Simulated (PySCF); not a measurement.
Members of one family of related compounds. Theory: TDDFT B3LYP/def2-SVPD, vertical, gas phase, core orbitals frozen in the response, def2 core potentials past Kr (PySCF 2.14.0, density-fitted response routines). Geometries: PBE0-D3(BJ)/def2-SVP; one conformer of each isolated species. Triplets are in the Tamm–Dancoff approximation. Atoms past krypton carry core potentials; spin–orbit coupling is left out.

Question: Rank by computed lowest singlet excitation energy, lowest first.
A. WCp(SiH3)(CO)3, `[O+]#[C-]->[W+]1234([SiH3])(<-[C-]#[O+])(<-[C-]#[O+])<-[cH]5[cH]->1[cH]->2[cH-]->3[cH]->45`
B. WCpBr(CO)3, `[O+]#[C-]->[W+]1234([Br])(<-[C-]#[O+])(<-[C-]#[O+])<-[cH]5[cH]->1[cH]->2[cH-]->3[cH]->45`
C. WCpEt(CO)3, `C[CH2][W+]1234(<-[C-]#[O+])(<-[C-]#[O+])(<-[C-]#[O+])<-[cH]5[cH]->1[cH]->2[cH-]->3[cH]->45`
D. WCp(SH)(CO)3, `[O+]#[C-]->[W+]1234([SH])(<-[C-]#[O+])(<-[C-]#[O+])<-[cH]5[cH]->1[cH]->2[cH-]->3[cH]->45`
E. WCp(NCS)(CO)3, `[O+]#[C-]->[W+]1234(<-[C-]#[O+])(<-[C-]#[O+])([N]=C=S)<-[cH]5[cH]->1[cH]->2[cH-]->3[cH]->45`

Answer: E (2.24 eV), B (2.54 eV), D (2.70 eV), C (3.37 eV), A (3.79 eV).

| SMILES | S1 (eV) | first f ≥ 0.01 (nm) | gap (eV) | f (S1) | α (au) | S1 mainly |
| --- | --- | --- | --- | --- | --- | --- |
| [O+]#[C-]->[W+]1234(<-[C-]#[O+])(<-[C-]#[O+])([N]=C=S)<-[cH]5[cH]->1[cH]->2[cH-]->3[cH]->45 | 2.24 | 466 | 3.13 | 0.001 | 196.0 | H→L (96%) |
| [O+]#[C-]->[W+]1234([Br])(<-[C-]#[O+])(<-[C-]#[O+])<-[cH]5[cH]->1[cH]->2[cH-]->3[cH]->45 | 2.54 | 321 | 3.66 | 0.000 | 161.4 | H→L (87%) |
| [O+]#[C-]->[W+]1234([SH])(<-[C-]#[O+])(<-[C-]#[O+])<-[cH]5[cH]->1[cH]->2[cH-]->3[cH]->45 | 2.70 | 460 | 3.62 | 0.013 | 162.2 | H→L (97%) |
| C[CH2][W+]1234(<-[C-]#[O+])(<-[C-]#[O+])(<-[C-]#[O+])<-[cH]5[cH]->1[cH]->2[cH-]->3[cH]->45 | 3.37 | 307 | 4.55 | 0.000 | 164.6 | H-1→L (96%) |
| [O+]#[C-]->[W+]1234([SiH3])(<-[C-]#[O+])(<-[C-]#[O+])<-[cH]5[cH]->1[cH]->2[cH-]->3[cH]->45 | 3.79 | 305 | 4.85 | 0.001 | 167.1 | H-1→L (98%) |

H and L stand for HOMO and LUMO.

Cost: 5 timed runs behind this (TDDFT B3LYP/def2-SVPD; inputs of 18 to 24 atoms) took 71 s to 2.1 min of wall time each (median 1.8 min), on 2 threads of various AMD EPYC and Intel Xeon processors. The hosts were shared, so the times are rough.
